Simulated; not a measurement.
Values are calculated unless marked as measured or tabulated.
Neutral darmstadtium, configuration [Rn] 5f14 6d9 7s1 (a chosen configuration; the ground configuration is not known). Code: a radial shooting solver on a logarithmic mesh with Libxc functionals. Model: Dirac Kohn-Sham, PBE, spin-unpolarised, spherical densities, finite nucleus; open shells fill j = l - 1/2 first; Fermi nuclear charge, rms radius 6.05 fm (estimated from 0.836 A^(1/3) + 0.57 fm).

X-ray form factor f0, the Fourier transform of the density (f0(0) = 110):

sin(theta)/lambda (1/angstrom),f0 (electrons)
0.05,108.575
0.1,104.821
0.15,99.805
0.2,94.416
0.25,89.135
0.3,84.156
0.4,75.253
0.5,67.670
0.6,61.228
0.8,51.102
1,43.738
1.25,37.085
1.5,32.064
2,24.257

Cost: the calculation behind this needed 0.18 s of wall time on one thread (processor not recorded).
